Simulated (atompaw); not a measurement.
## Building the PAW (atompaw) potential for B (PBE, scalar-relativistic).

* Element: B
* Generator: atompaw 4.2.0.5
* Type: PAW
* Functional: PBE
* Relativity: scalar-relativistic
* Frozen core: [He]
* Valence charge: 3
* Reference configuration: 2s1.75 2p1.25
* Partial waves: 2s (bound): rc 1.70 bohr; 2s channel at 1.3 Ry: rc 1.70 bohr; 2p (bound): rc 3.00 bohr; 2p channel at 3.1 Ry: rc 3.00 bohr
* Local potential: bessel scheme, radius 2.70 bohr
* Core correction: smooth core density matched at 1.65 bohr
* Augmentation charge: besselshape compensation charge, radius 2.85 bohr; PAW radius 3.00 bohr; waves and projectors: custom polynom2 7 10 vanderbiltortho

All-electron outer shells of the reference configuration (PBE, scalar-relativistic, ld1.x):

```csv
shell,level (eV),outermost node (bohr),outermost maximum (bohr)
1s,-180.89,–,0.21
2s,-9.57,0.46,1.52
2p,-3.73,–,1.57
```

(1) Does this generation succeed?

## Answers

(1) No. atompaw 4.2.0.5 stopped with "atompaw: The overlap operator has at least one negative eigenvalue!": the overlap operator built from these waves and projectors is not positive definite.

The atompaw run behind this lasted 0.87 s of wall time on one thread (processor not recorded).
